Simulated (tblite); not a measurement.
Species: C8H11P.
Geometry (GFN2-xTB, Å), atoms numbered from 1 in this order:
```
atom  x, y, z in Å
C1     3.193   -0.892    0.519
C2     1.877   -0.894    0.694
C3     0.955    0.061    0.101
C4     1.302    1.290   -0.359
P5    -0.083    2.133   -1.126
C6    -1.181    0.806   -0.550
C7    -2.658    0.845   -0.787
C8    -0.475   -0.209   -0.004
C9    -1.068   -1.493    0.480
H10    3.686   -0.171   -0.111
H11    3.827   -1.621    0.994
H12    1.428   -1.657    1.316
H13    2.301    1.690   -0.363
H14   -0.350    3.022   -0.081
H15   -3.200    0.717    0.150
H16   -2.966    0.050   -1.467
H17   -2.946    1.799   -1.224
H18   -0.979   -1.569    1.564
H19   -0.549   -2.341    0.034
H20   -2.120   -1.554    0.217
```

Computed with GFN2-xTB (tblite): harmonic, unscaled wavenumbers at the GFN2-xTB geometry, gas phase. Errors from tens to a few hundred cm⁻¹ against measured bands are possible. Modes of hydrogen on phosphorus can be 10 to 20 % off. One conformer, not necessarily the lowest.

Harmonic wavenumbers (cm⁻¹): 54.9, 103.6, 111.3, 150.0, 177.1, 209.5, 250.2, 274.0, 324.1, 375.5, 449.5, 476.1, 502.8, 539.3, 657.8, 687.7, 701.5, 731.6, 784.9, 813.1, 850.6, 886.9, 965.6, 1009.3, 1018.4, 1022.6, 1025.6, 1084.4, 1113.6, 1139.7, 1199.2, 1289.3, 1342.2, 1396.6, 1399.5, 1412.8, 1476.0, 1478.7, 1491.6, 1492.5, 1524.7, 1614.2, 1670.3, 2244.8, 2987.0, 2992.1, 3002.5, 3010.7, 3030.8, 3055.5, 3063.4, 3105.8, 3108.5, 3131.1.

A = 2183, B = 1119, C = 753.6 MHz; mass 138.060 u (most abundant isotopes); point group C1, symmetry number 1.

Task: What is the zero-point energy?

Result: ½Σν̃ = 35006 cm⁻¹ = 100.09 kcal/mol.

Task: Entropy at 350 K, 1 bar (ideal gas, RRHO, classical rotation)?

Result: Translation 41.50, rotation 30.02, vibration 35.27: S = 106.8 cal/(mol K).

Task: And Cp and H(350 K) − H(0)?

Result: Cp = 46.32 cal/(mol K), of which vibrations give 38.38 (their classical limit is 54 R = 107.3); H(350 K) − H(0) = 9.48 kcal/mol without the zero-point energy, 6.70 from vibrations.

Task: What must be added to the electronic energy to get the Gibbs energy at 350 K and 1 bar?

Result: ZPE + [H(350 K) − H(0)] − T·S = 100.09 + 9.48 − 37.38 = 72.19 kcal/mol.

Task: How do the functions run with temperature in this model?

Result: 
| T (K) | S (cal/(mol K)) | Cp (cal/(mol K)) | H − H(0) (kcal/mol) | G − H(0) (kcal/mol) | ln q(vib) |
| --- | --- | --- | --- | --- | --- |
| 50 | 58.4 | 12.6 | 0.48 | -2.44 | 0.35 |
| 100 | 69.2 | 19.1 | 1.28 | -5.64 | 1.41 |
| 298.15 | 99.8 | 40.8 | 7.22 | -22.54 | 6.70 |
| 373.15 | 109.8 | 48.7 | 10.58 | -30.41 | 8.76 |
| 500 | 125.8 | 60.2 | 17.51 | -45.37 | 12.24 |
| 750 | 153.5 | 76.3 | 34.73 | -80.36 | 18.88 |
| 1000 | 177.0 | 86.8 | 55.21 | -121.74 | 25.07 |

q(vib) and H(0) count from the zero-point level.

Hindered rotation and anharmonicity are outside this model. Other conformers, if any are populated, would add a mixing term that is left out. The structure is chiral; the term R ln 2 for an equal mix with its mirror image is left out.

Timing: the GFN2-xTB harmonic vibrations run behind this (20 atoms in its input) took 0.87 s of wall time on one thread of Arm Neoverse V1. The host was shared, so the time is rough.
